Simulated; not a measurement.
Reactions of `[BH2][AlH][SbH2]`.

Calculated with an electronic-structure code (gas phase, PBE0-D4/def2-TZVP geometries, no zero-point term in ΔE). CBS: MP2 limit from def2 TZ/QZ plus the TZ coupled-cluster correction, frozen cores. This one scheme is used for every species. Elements past krypton have def2 core potentials. For Sb outer-core shells are correlated without core-valence functions, which leaves a few kJ/mol of doubt a bond. One conformer a species, not always the lowest.

Task: Order these by ΔE at CCSD(T)/CBS, lowest first. (Best estimate.)
A. `[BH2][AlH][SbH2]` + `[SiH3]Cl` → `Cl[SiH2][SbH2]` + `[BH2][AlH2]`
B. `[BH2][AlH][SbH2]` + `[SiH3]OCS` → `S[CH2][SbH2]` + `[BH2][AlH][O][SiH3]`
C. `[BH2][AlH][SbH2]` + `N[SiH](O)F` → `N[SiH](F)[O][SbH2]` + `[BH2][AlH2]`
D. `[BH2][AlH][SbH2]` + `C=NC[SiH3]` → `[BH2][AlH][CH2][SiH3]` + `C=[N][SbH2]`
E. `[BH2][AlH][SbH2]` + `CCN` → `CC[NH][SbH2]` + `[BH2][AlH2]`
F. `[BH2][AlH][SbH2]` + `C[SiH2]O` → `[BH2][AlH][O][SiH2]C` + stibine
G. `[BH2][AlH][SbH2]` + H₂O → `[BH2][AlH][OH]` + stibine

Result: B (-154.0 kJ/mol), F (-90.4 kJ/mol), G (-64.4 kJ/mol), D (+16.3 kJ/mol), A (+40.4 kJ/mol), C (+63.6 kJ/mol), E (+89.4 kJ/mol).

Largest T1 diagnostic: 0.015, for `C=[N][SbH2]`.

Wall-clock times of runs on species here (3 to 13 atoms): PBE0-D4/def2-TZVP relaxation (19 runs), 0.8 to 81 s each; PBE0-D4/def2-TZVP vibrational analysis (17 runs), 0.8 s to 3.5 min each. They ran on 2 to 4 threads of various AMD EPYC, Arm Neoverse and Intel Xeon processors (where recorded). Some hosts were shared with other jobs. The program was a development build.
